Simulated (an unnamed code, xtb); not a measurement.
## Relative energy of two isomers of CH8Si3

We compare I, `[SiH3]C1[SiH2][SiH2]1`, a singlet, with II, `[SiH2]=C([SiH3])[SiH3]`, a singlet. Both are isolated molecules in the gas phase, relaxed with PBE0-D3(BJ)/def2-SVP.

I (Å):

```json
{"atom": "C", "x (Å)": "-0.1974", "y (Å)": "1.7748", "z (Å)": "-2.0746"}
{"atom": "Si", "x (Å)": "-1.8599", "y (Å)": "1.4423", "z (Å)": "-1.3008"}
{"atom": "Si", "x (Å)": "1.3296", "y (Å)": "0.8420", "z (Å)": "-1.4049"}
{"atom": "Si", "x (Å)": "0.4226", "y (Å)": "0.6082", "z (Å)": "-3.4548"}
{"atom": "H", "x (Å)": "-2.9789", "y (Å)": "1.8873", "z (Å)": "-2.1901"}
{"atom": "H", "x (Å)": "-2.0011", "y (Å)": "2.1367", "z (Å)": "0.0178"}
{"atom": "H", "x (Å)": "-2.0065", "y (Å)": "-0.0298", "z (Å)": "-1.0696"}
{"atom": "H", "x (Å)": "-0.0394", "y (Å)": "2.8470", "z (Å)": "-2.2668"}
{"atom": "H", "x (Å)": "2.5539", "y (Å)": "1.6633", "z (Å)": "-1.2017"}
{"atom": "H", "x (Å)": "1.0704", "y (Å)": "-0.1211", "z (Å)": "-0.2999"}
{"atom": "H", "x (Å)": "1.0330", "y (Å)": "1.2712", "z (Å)": "-4.6390"}
{"atom": "H", "x (Å)": "-0.4811", "y (Å)": "-0.5212", "z (Å)": "-3.8067"}
```

II (Å):

| atom | x (Å) | y (Å) | z (Å) |
| --- | --- | --- | --- |
| C | -0.4411 | 1.2039 | -1.9036 |
| Si | -2.0197 | 1.5248 | -1.3205 |
| Si | 0.9900 | 2.2324 | -1.3171 |
| Si | -0.1649 | -0.1717 | -3.1208 |
| H | -3.2163 | 0.7471 | -1.7418 |
| H | -2.3224 | 2.6072 | -0.3454 |
| H | 1.6625 | 2.9218 | -2.4639 |
| H | 2.0227 | 1.3828 | -0.6430 |
| H | 0.5251 | 3.2728 | -0.3458 |
| H | 0.7833 | -1.1929 | -2.5724 |
| H | 0.4297 | 0.3475 | -4.3933 |
| H | -1.4584 | -0.8525 | -3.4454 |

Estimate E(II) − E(I) at the level CCSD(T)/def2-SVP + ΔMP2/def2-TZVPP.

Calculated at CCSD(T)/def2-SVP + ΔMP2/def2-TZVPP: E(II) − E(I) = +3.6 kcal/mol, so structure I lies lower.

Level by level:

| level | geometry | E(II) − E(I) (kcal/mol) | departure from the last row (kcal/mol) | job, with rough time for the two |
| --- | --- | --- | --- | --- |
| GFN2-xTB | GFN2-xTB | −10.8 | −14.4 | optimisation |
| HF/STO-3G | GFN2-xTB | +24.7 | +21.0 | single point, 0.32 s |
| r2SCAN-D4/def2-SVP | GFN2-xTB | +8.6 | +5.0 | single point, 4 s |
| PBE0-D3(BJ)/def2-SVP | PBE0-D3(BJ)/def2-SVP | +9.7 | +6.1 | optimisation, 39 s |
| HF/def2-SVP | PBE0-D3(BJ)/def2-SVP | +2.3 | −1.3 | part of the CCSD(T) run |
| MP2/def2-SVP | PBE0-D3(BJ)/def2-SVP | +3.4 | −0.2 | part of the CCSD(T) run |
| CCSD(T)/def2-SVP | PBE0-D3(BJ)/def2-SVP | +3.4 | −0.2 | single point |
| CCSD(T)/def2-SVP + ΔMP2/def2-TZVPP | PBE0-D3(BJ)/def2-SVP | +3.6 |  | single point, 26 s |

As drawn, II has 1 C=Si, 1 Si–H in place of 1 C–Si, 1 Si–Si, 1 C–H. Structure I has a 3-membered ring, II no ring.

GFN2-xTB puts the two in the other order. The largest departure from CCSD(T)/def2-SVP + ΔMP2/def2-TZVPP is that of HF/STO-3G, 21.0 kcal/mol. The last row adds to CCSD(T) the change of the MP2 difference between the two basis sets, here +0.2 kcal/mol.

With harmonic frequencies from PBE0-D3(BJ)/def2-SVP (ideal gas, rigid rotor, one conformer each, 400 K, 1 atm): the zero-point term adds −1.3 kcal/mol; ΔH is +2.6 and ΔG +2.0 kcal/mol.

The correlated steps freeze 16 core orbitals. Codes used: unnamed code, xtb 6.7.1; the last row on 2 threads of Arm Neoverse V2 on a shared host.
